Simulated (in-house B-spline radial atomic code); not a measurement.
Ionisation energies along the 74-electron series, configuration 1s2 2s2 2p6 3s2 3p6 3d10 4s2 4p6 4d10 4f14 5s2 5p6 5d3/2(4) 5d5/2(2), as differences of self-consistent energies. Dirac energy differences include first-order Breit, QED and recoil terms. NIST's values go from ground level to ground level; the uncertainty of those that are theory runs from under 0.1 % in few-electron ions to several per cent in heavy many-electron ones. Computed with an all-electron radial atomic-structure program (B-spline basis): Dirac-Hartree-Fock, jj configuration that fills j = l - 1/2 first, finite nuclei.

For ions that NIST doesn't list, the configuration is carried over from the isoelectronic series.

A number in brackets counts the electrons of a j subshell.

```
  ion          configuration after  ionisation energy (eV)  IE/(q+1)² (eV)  -ε less Coulomb ΔSCF (eV)  Breit and QED recoil part (eV)  tabulated value (eV)  computed minus tabulated (eV)
Sg32+  [Xe] 4f14 5d3/2(4) 5d5/2(1)                  1034.7         0.95014                    0.80755                        -0.47967                  1036                           -1.3
Bh33+  [Xe] 4f14 5d3/2(4) 5d5/2(1)                       ?               ?                          ?                               ?                     ?                              ?
Hs34+  [Xe] 4f14 5d3/2(4) 5d5/2(1)                  1139.3         0.93005                    0.81112                        -0.55924                  1140                           -0.7
Mt35+  [Xe] 4f14 5d3/2(4) 5d5/2(1)                  1193.3         0.92076                     0.8129                        -0.60171                  1195                           -1.7
Ds36+  [Xe] 4f14 5d3/2(4) 5d5/2(1)                  1248.4         0.91192                    0.81468                        -0.64601                  1250                           -1.6
Rg37+  [Xe] 4f14 5d3/2(4) 5d5/2(1)                       ?               ?                          ?                               ?                     -                              -
Cn38+  [Xe] 4f14 5d3/2(4) 5d5/2(1)                  1362.0         0.89548                    0.81817                        -0.74017                     -                              -
Fl40+  [Xe] 4f14 5d3/2(4) 5d5/2(1)                  1480.1         0.88049                    0.82159                        -0.84197                     -                              -
Mc41+  [Xe] 4f14 5d3/2(4) 5d5/2(1)                  1540.8         0.87348                    0.82325                         -0.8958                     -                              -
Lv42+  [Xe] 4f14 5d3/2(4) 5d5/2(1)                       ?               ?                          ?                               ?                     -                              -
Ts43+  [Xe] 4f14 5d3/2(4) 5d5/2(1)                  1665.6         0.86033                     0.8265                         -1.0095                     -                              -
Og44+  [Xe] 4f14 5d3/2(4) 5d5/2(1)                  1729.7         0.85415                    0.82807                         -1.0695                     -                              -
```

**Question.** Fill in the row of Bh33+.

**Answer.** ionisation energy (eV): 1086.4; IE/(q+1)² (eV): 0.93983; -ε less Coulomb ΔSCF (eV): 0.80933; Breit and QED recoil part (eV): -0.51857; tabulated value (eV): 1088; computed minus tabulated (eV): -1.6.

**Question.** Fill in the row of Rg37+.

**Answer.** ionisation energy (eV): 1304.7; IE/(q+1)² (eV): 0.9035; -ε less Coulomb ΔSCF (eV): 0.81643; Breit and QED recoil part (eV): -0.69215.

**Question.** Fill in the row of Lv42+.

**Answer.** ionisation energy (eV): 1602.6; IE/(q+1)² (eV): 0.86676; -ε less Coulomb ΔSCF (eV): 0.82489; Breit and QED recoil part (eV): -0.95164.

Run times: 24 timed runs behind this took 0.73 to 3.2 s of wall time each (median 1.1 s), on one thread (processor not recorded).
